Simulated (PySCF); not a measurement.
Isomers of C3H11ClSi3, mass 165.986 u with the commonest isotopes. Level of theory: B3LYP/def2-SVPD in PySCF (dipole) on a GFN2-xTB geometry, gas phase. One conformer each, none proved a minimum here; rigid rotors.

Question: Order these by radius of gyration √(Σ m r²/M), smallest first.
A. `[SiH3:1][CH2:2][C@@H:3]1[CH2:4][Si@H:5]([Cl:6])[SiH2:7]1` with Si1–C2–C3–C4 -173°, C2–C3–C4–Si5 -144°, C3–C4–Si5–Cl6 135°, C4–Si5–Si7–C3 -11°, C2–C3–Si7–Si5 137°
B. `[SiH3:1]/[CH:2]=[C:3](/[Cl:4])[SiH2:5][CH2:6][SiH3:7]` with C2–C3–Si5–C6 105°, C3–Si5–C6–Si7 -62°
C. `[SiH3:1]/[CH:2]=[C:3](\[Cl:4])[SiH2:5][CH2:6][SiH3:7]` with C2–C3–Si5–C6 -118°, C3–Si5–C6–Si7 59°

Answer: B (2.359 Å), C (2.437 Å), A (2.596 Å).

Question: Order these by dipole moment, smallest first.
A. `[SiH3:1]/[CH:2]=[C:3](\[Cl:4])[SiH2:5][CH2:6][SiH3:7]` with C2–C3–Si5–C6 -118°, C3–Si5–C6–Si7 59°
B. `[SiH3:1]/[CH:2]=[C:3](/[Cl:4])[SiH2:5][CH2:6][SiH3:7]` with C2–C3–Si5–C6 105°, C3–Si5–C6–Si7 -62°
C. `[CH2:1]=[CH:2][CH2:3][Si@H:4]([SiH3:5])[SiH2:6][Cl:7]` with C1–C2–C3–Si4 -105°, C2–C3–Si4–Si5 -60°, C3–Si4–Si6–Cl7 162°

Answer: B (1.00 D), A (1.28 D), C (1.76 D).

Question: Order these by rotational constant C, largest first.
A. `[SiH3:1]/[CH:2]=[C:3](/[Cl:4])[SiH2:5][CH2:6][SiH3:7]` with C2–C3–Si5–C6 105°, C3–Si5–C6–Si7 -62°
B. `[SiH3:1][C@@H:2]1[CH2:3][CH2:4][Si@H:5]1[SiH2:6][Cl:7]` with C4–Si5–Si6–Cl7 72°, Si1–C2–C3–C4 -139°, C2–C3–C4–Si5 13°, C3–C4–Si5–Si6 -128°, Si1–C2–Si5–C4 132°
C. `[SiH3:1]/[CH:2]=[C:3](\[Cl:4])[SiH2:5][CH2:6][SiH3:7]` with C2–C3–Si5–C6 -118°, C3–Si5–C6–Si7 59°
D. `[SiH3:1][CH2:2][C@@H:3]1[CH2:4][Si@H:5]([Cl:6])[SiH2:7]1` with Si1–C2–C3–C4 -173°, C2–C3–C4–Si5 -144°, C3–C4–Si5–Cl6 135°, C4–Si5–Si7–C3 -11°, C2–C3–Si7–Si5 137°

Answer: A (617.1 MHz), C (581.1 MHz), B (564.6 MHz), D (474.0 MHz).

```json
{"SMILES": "[SiH3]/C=C(/Cl)[SiH2]C[SiH3]", "point group": "C1", "Ia (u·Å²)": "476.31", "Ib (u·Å²)": "552.10", "Ic (u·Å²)": "819.00", "κ": "0.34", "μa (D)": "0.64", "μb (D)": "0.62", "μc (D)": "0.45"}
{"SMILES": "[SiH3]/C=C(\\Cl)[SiH2]C[SiH3]", "point group": "C1", "Ia (u·Å²)": "302.41", "Ib (u·Å²)": "799.50", "Ic (u·Å²)": "869.71", "κ": "-0.91", "μa (D)": "0.96", "μb (D)": "0.02", "μc (D)": "0.85"}
{"SMILES": "[SiH3]C[C@@H]1C[Si@H](Cl)[SiH2]1", "point group": "C1", "Ia (u·Å²)": "159.31", "Ib (u·Å²)": "1010.99", "Ic (u·Å²)": "1066.17", "κ": "-0.98", "μa (D)": "1.12", "μb (D)": "0.36", "μc (D)": "0.74"}
{"SMILES": "C=CC[Si@H]([SiH3])[SiH2]Cl", "point group": "C1", "Ia (u·Å²)": "276.76", "Ib (u·Å²)": "862.07", "Ic (u·Å²)": "1078.11", "κ": "-0.83", "μa (D)": "1.55", "μb (D)": "0.68", "μc (D)": "0.46"}
{"SMILES": "[SiH3][C@@H]1CC[Si@H]1[SiH2]Cl", "point group": "C1", "Ia (u·Å²)": "290.61", "Ib (u·Å²)": "797.55", "Ic (u·Å²)": "895.13", "κ": "-0.88", "μa (D)": "0.40", "μb (D)": "1.24", "μc (D)": "0.26"}
```

Run times: 5 timed runs behind this (TDDFT B3LYP/def2-SVPD; inputs of 18 atoms) needed 59 s to 1.8 min of wall time each (median 1.7 min), on one thread of various Arm Neoverse and Intel Xeon processors. The hosts were shared, so the times are rough.
